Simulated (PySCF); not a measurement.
Series: strange bonding at carbon and silicon. All species are isolated molecules in the gas phase. Each species was relaxed from one start; no search for lower structures was made at this level. The disilyne relaxed to a folded form, with both silyl groups leaning over the central Si–Si bond, and not to the trans-bent form known from disilynes with bulky groups. Strings in code marks are SMILES.

These are PySCF with PBE-D3(BJ)/def2-SVP // B3LYP-D3(BJ)/def2-SVP values and carry that method's errors. Excitations are Tamm–Dancoff values on a coarser integration grid. The basis has no diffuse functions, so Rydberg states are missing or too high.

```csv
species,S1 oscillator strength,HOMO–LUMO gap (eV),S1–T1 gap (TDA) (eV),LUMO (eV)
[1.1.1]propellane `C1C23CC12C3`,0.000,5.74,[?],-0.54
pentasila[1.1.1]propellane `[SiH2]1[Si]23[SiH2][Si]12[SiH2]3`,0.013,3.02,0.89,-3.17
diboryne with two imidazolylidenes `[B-](#[B-]c1[nH]cc[nH+]1)c1[nH]cc[nH+]1`,0.000,2.08,–,[?]
disilyne with silyl groups `[SiH3][Si]#[Si][SiH3]`,0.002,2.29,0.69,-2.99
twistane `C1CC2CC3CCC2CC13`,0.001,[?],[?],0.59
```

Q: Fill in the missing entries.

A: 
- [1.1.1]propellane `C1C23CC12C3`, S1–T1 gap (TDA) (eV): 2.72
- diboryne with two imidazolylidenes `[B-](#[B-]c1[nH]cc[nH+]1)c1[nH]cc[nH+]1`, LUMO (eV): -0.47
- twistane `C1CC2CC3CCC2CC13`, HOMO–LUMO gap (eV): 6.85
- twistane `C1CC2CC3CCC2CC13`, S1–T1 gap (TDA) (eV): 0.13
